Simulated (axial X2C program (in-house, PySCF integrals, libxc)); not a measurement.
## Levels of AtCl⁻ by electron attachment to AtCl (EOM-EA-CCSD)

Calculated with an in-house all-electron X2C program for linear molecules (integrals from PySCF): two-component X2C with atomic mean-field Coulomb and Gaunt terms, Gaussian nuclei, basis At dyall-acv3z, Cl dyall-av3z with contracted cores.

R = 2.386 Å (0.960 times 2.485 Å, the PBE0 minimum at charge 0 for the lowest determinant).

Levels of AtCl⁻ obtained by attaching an electron to AtCl:

```tsv
Ω	binding energy (eV)	above lowest (cm⁻¹)	attached spinor	one-particle weight
1/2	0.970	0	50% At pσ, 17% Cl pσ, 11% At dσ	0.95
1/2	-0.914	15191	79% At sσ, 8% Cl sσ	0.98
1/2	-1.321	18476	70% At pπ, 19% At pσ	0.99
3/2	-1.435	19398	95% At pπ	0.99
1/2	-1.568	20464	67% At pσ, 23% At pπ	0.99
1/2	-2.611	28883	81% Cl pσ, 10% At dσ	0.98
```

(1) What is the splitting of the first π pair in the table, and is it regular or inverted?

Negative binding energies belong to unbound states, resonances or levels that the basis set holds; within some tenths of an eV of zero the sign is not settled.

This point took 20 s on 1 thread of Intel(R) Xeon(R) Platinum 8375C CPU @ 2.90GHz (Ice Lake) (shared host).

Reference electrons by ω block (each with its −ω partner): 1/2: 30, 3/2: 15, 5/2: 5, 7/2: 1. 14 electrons of AtCl correlated (inner shells frozen), 92 natural virtual spinors (a truncated set); levels can be off by some tenths of an eV. Roots sought by Ω: (1/2: 5, 3/2: 4, 5/2: 2, 7/2: 1); the list ends where they run out and leaves out roots under 60 % one-particle weight. The solver can skip a root, and states that need a further excitation, which the method places far too high, are missing though they may lie low or lowest. T1 of the reference 0.010 (Lee–Taylor). Number of frozen shells: At 5 s, 4 p, 3 d, 1 f; Cl 2 s, 1 p.

## Answers

(1) E(3/2) − E(1/2) = 19398 − 18476 = 922 cm⁻¹ at EOM-EA-CCSD: regular, Ω = 1/2 lower. Splittings at this level can be off by ten to twenty per cent.
